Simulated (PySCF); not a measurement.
Pd (SMILES [Pd]), singlet (core potentials on Pd). Base run: PySCF with PBE/def2-SVP.

PySCF was given this input:
```python
from pyscf import gto, scf, dft

mol = gto.M(
    atom='''
Pd    0.00000000    0.00000000    0.00000000
''',
    basis='def2-svp',
    ecp={'Pd': 'def2-svp'},
    verbose=4,
)

mf = dft.RKS(mol)
mf.xc = 'pbe'
mf.kernel()
```

Variants of this job, named by their change:

| change | ΔE vs base (kcal/mol) | outcome |
|---|---|---|
| base | 0.000 | converged |
| charge = 1; multiplicity = 4 | - | not converged |
| reference = unrestricted | -0.152 | converged |
| charge = 1; multiplicity = 4; reference = restricted open-shell | - | not converged |
| charge = -1; multiplicity = 2 | - | not converged |
| charge = 0; multiplicity = 3 | - | not converged |
| charge = 1; multiplicity = 2 | - | not converged |
| charge = 1; multiplicity = 2; reference = restricted open-shell | - | not converged |
| charge = 0; multiplicity = 5; reference = restricted open-shell | - | not converged |
| charge = 0; multiplicity = 5 | - | not converged |
| charge = 2; multiplicity = 1 | - | not converged |
| charge = -1; multiplicity = 2; reference = restricted open-shell | - | not converged |

Open shells are given as the SCF converged; they aren't shown to be the lowest states, and a large step between rows can be another state.

All states are at the same geometry, so the differences are vertical. Another spin state of an ion may lie lower. Anions depend strongly on diffuse functions, and one that lies above the neutral species isn't bound at this level. A row whose <S^2> is well above S(S+1) is a mixture of spin states.
